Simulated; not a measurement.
Results of a calculation; reference values are marked as such.
Ra, 88 electrons, occupied as [Rn] 7s2.

Level of theory: scalar-relativistic Kohn-Sham, LDA (Slater exchange, VWN5 correlation), spin-unpolarised, spherical densities, finite nucleus; Fermi nuclear charge, rms radius 5.7211 fm; hard spherical wall at 15 bohr (a radial shooting solver on a logarithmic mesh with Libxc functionals).

Energy parts (hartree):
part                       energy
total                 -24950.2497
kinetic                28804.4517
electron-nucleus      -62732.1476
Hartree                 9400.9481
exchange-correlation    -423.5019

Orbitals (lengths in bohr, moments of r in powers of bohr; r(90%) holds 90 % of the orbital's charge):
orbital  occ.  eigenvalue (hartree)  r(90%)   <1/r>      <r>
1s          2             -3823.460  0.0269   113.4  0.01457
2s          2             -702.8069  0.0955   26.70  0.06124
2p          6             -592.7709  0.0922   22.82  0.05641
3s          2             -174.3315   0.232   9.873   0.1580
3p          6             -143.4037   0.241   8.770   0.1612
3d         10             -114.5853   0.226   8.179   0.1463
4s          2             -42.73485   0.493   4.292   0.3442
4p          6             -32.60751   0.533   3.814   0.3690
4d         10             -21.75987   0.570   3.443   0.3844
4f         14             -10.02679   0.606   3.087   0.3877
5s          2              -8.90335    1.03   1.895   0.7313
5p          6              -5.86645    1.18   1.636   0.8254
5d         10              -2.54589    1.46   1.323   0.9962
6s          2              -1.29147    2.39  0.7812    1.672
6p          6              -0.61410    3.05  0.6131    2.096
7s          2              -0.12541    6.84  0.2667    4.675
6d          0              -0.05254    6.74  0.3094    4.191
7p          0              -0.03770    9.43  0.1877    6.493

The highest occupied level is 7s at -3.413 eV. The pressure on the wall is 0.000488 GPa.

The run behind this took 0.16 s on one thread (processor not recorded).
